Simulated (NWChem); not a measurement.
|  | SMILES | formula | geometry optimised at |
|---|---|---|---|
| A | C1CCSCS1 | C4H8S2 | PBE0/def2-SVP |
| B | [TiH2]([NH2])[NH2] | TiN2H6 | B3LYP/6-31G* (spherical d) |
| C | [OH][Nb]([OH])(=[S])[Cl] | NbH2SO2Cl | PBE0/def2-SVP |
| D | FB(F)[SeH] | BHSeF2 | PBE0/def2-SVP |

Rank by dipole moment, lowest first, as NWChem gives it at B3LYP/def2-SVP; def2 core potentials past Kr. Flexible species stand in one conformer each, which need not be the lowest.

D (1.08 D), A (1.97 D), C (2.48 D), B (3.08 D)
